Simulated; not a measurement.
Saddle point of CH6ClNOSi, closed shell (CH₆ClNOSi ([CH3][O][SiH]([NH2])[Cl]) → CH₃ClOSi ([Cl][SiH]1[CH2][O]1) + NH₃ (still joined by a long Si–N bond); bonds formed: Si1–C4, N2–H5; bonds broken: C4–H5; bonds weakened to dative contacts: Si1–N2), PBE0-D4/def2-TZVP structure:

Si1  (-0.812, 0.398, -0.083)
N2  (0.453, 0.235, 1.264)
O3  (-0.872, -0.947, -0.972)
C4  (0.576, -0.625, -1.224)
H5  (1.036, -0.082, 0.320)
H6  (-0.682, 1.748, -0.655)
Cl7  (-2.574, 0.490, 1.022)
H8  (0.272, -0.473, 1.967)
H9  (0.768, 1.095, 1.697)
H10  (0.697, -0.286, -2.254)
H11  (1.139, -1.552, -1.082)
(Å)

Energies are electronic, without zero-point energy. Barriers and step energies count from the start structure reached by relaxing down the imaginary mode; all methods use the PBE0-D4 structures, on which another method's saddle can fall below an end. Program: an electronic-structure code. Basis: def2-TZVPP, with def2-QZVPP for the basis limit. Cores are frozen in the correlated methods. B3LYP uses VWN-RPA correlation. Extrapolation: Hartree–Fock as exp(−7.88 √X), correlation as X^−2.97.

| method | barrier (kJ/mol) | step energy (kJ/mol) |
| --- | --- | --- |
| SPW92 | 237.4 | 189.4 |
| PBE-D4 | 253.7 | 187.4 |
| BLYP-D4 | ? | 205.5 |
| r2SCAN-D4 | 273.7 | 204.6 |
| B97M-V | ? | 206.7 |
| PBE0-D4 | 275.7 | 203.0 |
| B3LYP-D4 | 294.2 | 217.5 |
| r2SCAN0-D4 | 288.3 | 214.4 |
| BHLYP-D4 | 320.6 | 235.8 |
| CAM-B3LYP-D4 | 301.4 | 224.3 |
| wB97X-V | ? | 212.2 |
| wB97M-V | 286.9 | 209.1 |
| B2PLYP | 296.2 | 217.7 |
| PBE-QIDH | 289.3 | 212.5 |
| RPA on PBE | 288.5 | 207.1 |
| HF | 368.0 | 263.3 |
| MP2 | 287.4 | 210.5 |
| CCSD | 305.8 | 220.5 |
| CCSD(T) | 292.7 | 212.3 |

Q: Fill in the withheld barriers. (Judge from chemistry; the value comes from the calculation.)

A: Computed: B97M-V 288.0; wB97X-V 293.0; BLYP-D4 277.8 kJ/mol. Each is the energy of the saddle less that of the start structure, by the same method.

For comparison, the barrier by CCSD(T) at an estimated basis limit (MP2 extrapolated from triple and quadruple zeta, plus CCSD(T) − MP2 in triple zeta) is 293.5 kJ/mol.

The T1 diagnostic stays at or below 0.012.

Labels in which every atom is bracketed show which atoms are joined, not bond orders.

For scale, one of the runs: CCSD(T)/def2-TZVPP, 261 basis functions, launched by `dft run in.yaml --threads 8 --pin off --events-out ev --progress --plain --max-ram 19148MiB`. Time: 110 s of wall clock on 8 CPU threads of an Arm Neoverse V1; the host was shared. Peak host memory: 6.2 GiB.
